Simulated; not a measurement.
Start from `[CH3][Ti]([CH3])([Cl])[Cl]` and change one element to get `[CH3][Zr]([CH3])([Cl])[Cl]`.

PBE0-D4/def2-TZVP geometries, multiplicity 1.

Elements past krypton have def2 core potentials. Scalar relativity is left out up to krypton.

```json
{"property": "HOMO energy (PBE/def2-TZVPP) / eV", "`[CH3][Ti]([CH3])([Cl])[Cl]`": "-6.98"}
{"property": "HOMO energy (ωB97M-V/def2-TZVPP) / eV", "`[CH3][Ti]([CH3])([Cl])[Cl]`": "-10.83"}
{"property": "size of the dipole moment (B3LYP/def2-TZVPP) / D", "`[CH3][Ti]([CH3])([Cl])[Cl]`": "1.91"}
{"property": "LUMO energy (PBE0/def2-TZVPP) / eV", "`[CH3][Ti]([CH3])([Cl])[Cl]`": "-2.52"}
{"property": "LUMO energy (ωB97M-V/def2-TZVPP) / eV", "`[CH3][Ti]([CH3])([Cl])[Cl]`": "-0.25"}
{"property": "zero-point energy (PBE0-D4/def2-TZVP) / kJ/mol", "`[CH3][Ti]([CH3])([Cl])[Cl]`": "187.5"}
```

Q: Give the same properties after the change, and the shifts. (Best estimate.)

A: the program gave:
```tsv
property	`[CH3][Zr]([CH3])([Cl])[Cl]`	shift
HOMO energy (PBE/def2-TZVPP) / eV	-6.81	0.17
HOMO energy (ωB97M-V/def2-TZVPP) / eV	-10.48	0.35
size of the dipole moment (B3LYP/def2-TZVPP) / D	1.67	-0.24
LUMO energy (PBE0/def2-TZVPP) / eV	-1.85	0.67
LUMO energy (ωB97M-V/def2-TZVPP) / eV	0.27	0.52
zero-point energy (PBE0-D4/def2-TZVP) / kJ/mol	184.0	-3.5
```

With PBE0 the HOMO rises by 0.32 eV and the LUMO rises by 0.67 eV, so the gap widens by about 0.35 eV. PBE moves the HOMO by 0.17 eV and ωB97M-V by 0.35 eV. Dipoles are sizes alone; their direction can turn.

Positive LUMOs are unbound, so they and the gaps depend on the basis.

B3LYP here is the variant with VWN-RPA as its local correlation; programs differ in this.

Wall-clock times of runs on species here (11 atoms): PBE0-D4/def2-TZVPP single point (2 runs), 3 to 4.8 s each; B97M-V/def2-TZVPP single point (2 runs), 7 to 14 s each; wB97M-V/def2-TZVPP single point (2 runs), 11 to 18 s each; PBE0-D4/def2-TZVP relaxation (2 runs), 22 to 86 s each; PBE0-D4/def2-TZVP vibrational analysis (2 runs), 2.2 to 3.3 min each. They ran on 4 threads of Arm Neoverse V2 or Intel Xeon 6975P-C. The hosts were shared, and the program was a development build.
